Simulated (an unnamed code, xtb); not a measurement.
**Relative energy of two isomers of GeH4OSn**

Structure a is `[OH][Sn][GeH3]`, a singlet and structure b is `[GeH3][O][SnH]`, a singlet. Both are isolated molecules in the gas phase, relaxed with BLYP-D3(BJ)/def2-SVP; the shapes shown needn't be the lowest conformers.

a (Å):

```yaml
atoms:
  - { symbol: Ge, position_ang: [-0.3970, -0.0241, 0.2720] }
  - { symbol: O, position_ang: [-1.6039, -2.6109, 2.3180] }
  - { symbol: Sn, position_ang: [-1.0959, -0.7120, 2.8711] }
  - { symbol: H, position_ang: [-1.4764, -2.7608, 1.3578] }
  - { symbol: H, position_ang: [1.1013, 0.3943, 0.0855] }
  - { symbol: H, position_ang: [-0.6163, -1.2443, -0.6933] }
  - { symbol: H, position_ang: [-1.2296, 1.1522, -0.3424] }
```

b (Å):

```csv
atom,x (Å),y (Å),z (Å)
Ge,-1.4379,-0.7156,1.5350
O,0.2965,-0.4036,1.1288
Sn,1.4465,-0.8363,-0.4934
H,-1.4718,-1.5674,2.8379
H,-2.1198,0.6619,1.7834
H,-2.1354,-1.4723,0.3640
H,0.1106,-1.6708,-1.4384
```

Estimate E(b) − E(a) at the level CCSD(T)/def2-TZVP.

Too close to call at this level: CCSD(T)/def2-TZVP gives E(b) − E(a) = +4.15 kJ/mol.

The same difference at several levels:

| level | geometry | E(b) − E(a) (kJ/mol) | departure from the last row (kJ/mol) | job, with rough time for the two |
| --- | --- | --- | --- | --- |
| GFN2-xTB | GFN2-xTB | −17.28 | −21.43 | optimisation |
| HF/STO-3G | GFN2-xTB | +38.43 | +34.28 | single point, 1.4 s |
| r2SCAN-D4/def2-SVP | GFN2-xTB | +14.27 | +10.12 | single point, 3 s |
| BLYP-D3(BJ)/def2-SVP | BLYP-D3(BJ)/def2-SVP | +13.29 | +9.14 | optimisation, 74 s |
| HF/def2-TZVP | BLYP-D3(BJ)/def2-SVP | −11.80 | −15.95 | part of the CCSD(T) run |
| MP2/def2-TZVP | BLYP-D3(BJ)/def2-SVP | +2.48 | −1.67 | part of the CCSD(T) run |
| CCSD(T)/def2-TZVP | BLYP-D3(BJ)/def2-SVP | +4.15 |  | single point, 86 s |

As drawn, b has 1 Ge–O, 1 Sn–H in place of 1 Ge–Sn, 1 O–H.

The largest departure from CCSD(T)/def2-TZVP is that of HF/STO-3G, 34.28 kJ/mol.

With harmonic frequencies from BLYP-D3(BJ)/def2-SVP (ideal gas, rigid rotor, one conformer each, 298.15 K, 1 atm): on the last row, ΔE + ΔZPE = −3.32 kJ/mol. A mode under 50 cm⁻¹ makes harmonic enthalpies and free energies unreliable, so none is given.

The correlated steps freeze 14 core orbitals; the filled d shell of Ge and Sn is correlated, in a basis made for valence electrons. Atoms past krypton carry core potentials in the def2 sets, other sets are all-electron and non-relativistic, and no spin–orbit term is included. Programs: unnamed code, xtb 6.7.1; the last row on 2 threads of Intel(R) Xeon(R) Platinum 8259CL CPU @ 2.50GHz (Skylake/Cascade Lake) on a shared host.
